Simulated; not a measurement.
Removal energies from the nobelium ion No7+, [Rn] 5f9, by Delta-SCF beside the eigenvalue of the level emptied. Method: scalar-relativistic Kohn-Sham, r2SCAN, spin-polarised, spherical densities, finite nucleus; meta-GGA in the generalised Kohn-Sham scheme; Fermi nuclear charge, rms radius of each element as measured or else 0.836 A^(1/3) + 0.57 fm; computed with a radial shooting solver on a logarithmic mesh with Libxc functionals. Open shells are filled with parallel spins first.

| removed from | final configuration | Delta-SCF (eV) | -eigenvalue (eV) |
|---|---|---|---|
| 5f | [Rn] 5f8 | 120.72 | 110.35 |
| 6p | [Hg] 5f9 6p5 | 126.46 | 119.03 |
| 6s | [Xe] 4f14 5d10 5f9 6s1 6p6 | 173.13 | 164.72 |
| 5d | [Xe] 4f14 5d9 5f9 6s2 6p6 | 271.37 | 259.83 |

Timing: 5 timed runs behind this took 0.29 to 0.3 s of wall time each (median 0.29 s), on one thread (processor not recorded).
